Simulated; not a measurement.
Species: Fr III. Configuration: [Hg] 6p5. All-electron calculation, Dirac Kohn-Sham, BLYP, spin-unpolarised, spherical densities, finite nucleus; open shells fill j = l - 1/2 first; Fermi nuclear charge, rms radius 5.6951 fm. Program: a radial shooting solver on a logarithmic mesh with Libxc functionals.

X-ray form factor f0, the Fourier transform of the density (f0(0) = 85):

| sin(theta)/lambda (1/angstrom) | f0 (electrons) |
|---|---|
| 0.05 | 83.977 |
| 0.1 | 81.196 |
| 0.15 | 77.335 |
| 0.2 | 73.093 |
| 0.25 | 68.937 |
| 0.3 | 65.068 |
| 0.4 | 58.247 |
| 0.5 | 52.384 |
| 0.6 | 47.286 |
| 0.8 | 39.090 |
| 1 | 32.890 |
| 1.25 | 26.821 |
| 1.5 | 22.138 |
| 2 | 16.399 |

Time and hardware: the run behind this took 0.14 s of wall time on one thread (processor not recorded).
